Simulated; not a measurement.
Pu3+, 91 electrons, occupied as [Rn] 5f5 (the NIST ground configuration). Method: scalar-relativistic Kohn-Sham, PBEsol, spin-polarised, spherical densities, finite nucleus; open shells are filled with parallel spins first (spin-orbit coupling, left out, can overturn this in heavy ions); Fermi nuclear charge, rms radius 5.8948 fm; computed with a radial shooting solver on a logarithmic mesh with Libxc functionals.

X-ray form factor f0, the Fourier transform of the density (f0(0) = 91):

sin(theta)/lambda (1/angstrom)  f0 (electrons)
0.05                                    90.074
0.1                                     87.479
0.15                                    83.683
0.2                                     79.256
0.25                                    74.698
0.3                                     70.340
0.4                                     62.735
0.5                                     56.533
0.6                                     51.313
0.8                                     42.845
1                                       36.375
1.25                                    30.151
1.5                                     25.182
2                                       18.208

The run behind this took 0.46 s on one thread (processor not recorded).
